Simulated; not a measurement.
Program: an electronic-structure code. Geometries: PBE0-D4/def2-TZVP. ΔE: electronic, gas phase. CCSD(T)/CBS is the MP2 limit (def2-TZVPP, def2-QZVPP) plus CCSD(T) − MP2 in def2-TZVPP, frozen cores. DFT in def2-TZVPP. Each species was taken in one conformer, which may not be the lowest. Close contacts that the SMILES don't draw, and that count in the energies: B···O 1.95 Å in `O=CB[SiH2]F`.

Consider the redistribution: `O=CB[SiH2]F` + `F[SiH](F)O[SiH3]` → `O=CBO[SiH3]` + `F[SiH2][SiH](F)F`.

```
             level  ΔE (kJ/mol)  difference from CCSD(T)/CBS
           PBE0-D4          3.4                         -4.1
      CAM-B3LYP-D4          2.0                         -5.5
            revPBE          5.6                         -1.9
       HF/def2-SVP        -26.5                        -34.0
      MP2/def2-SVP        -12.7                        -20.2
  CCSD(T)/def2-SVP        -18.0                        -25.5
   CCSD/def2-TZVPP          5.2                         -2.3
CCSD(T)/def2-TZVPP          7.4                         -0.1
SCS-MP2/def2-QZVPP          8.4                          0.9
      HF/CBS(def2)         -0.4                         -7.9
       CCSD(T)/CBS          7.5                            0
```

Largest T1 diagnostic among the species: 0.019.

From r2SCAN to r2SCAN0 (25 % exact exchange), in def2-TZVPP and without D4, ΔE moves by −4.4 kJ/mol. In def2-TZVPP, CCSD(T) changes the Hartree–Fock value by +9.7 kJ/mol (the triples alone add +2.2 kJ/mol) and MP2 changes it by +15.0 kJ/mol. Leaving LDA and LC-ωPBE aside and taking each functional with its dispersion term where it has one, the values, not all of them listed here, spread over 16.5 kJ/mol, from BHLYP-D4 to r2SCAN-D4. LDA lies +3.8 kJ/mol from PBE without D4.

CCSD(T)/CBS has its own doubt, a few kJ/mol and more with outer-core shells, so smaller differences from it don't rank the levels.

Wall times of runs on species here (8 to 10 atoms): LC-wPBE/def2-TZVPP single point (4 runs), 1.6 to 4 s each; BHLYP-D4/def2-TZVPP single point (4 runs), 1.9 to 4.6 s each; CCSD(T)/def2-SVP single point (4 runs), 2.5 to 6.5 s each; B3LYP-D4/def2-TZVPP single point (4 runs), 2.7 to 6.5 s each; PBE0-D4/def2-TZVP relaxation (4 runs), 13 to 73 s each; PBE0-D4/def2-TZVP vibrational analysis (4 runs), 64 s to 3.3 min each. They ran on 2 to 4 threads of various AMD EPYC, Arm Neoverse and Intel Xeon processors (where recorded). Some hosts were shared with other jobs. The program was a development build.
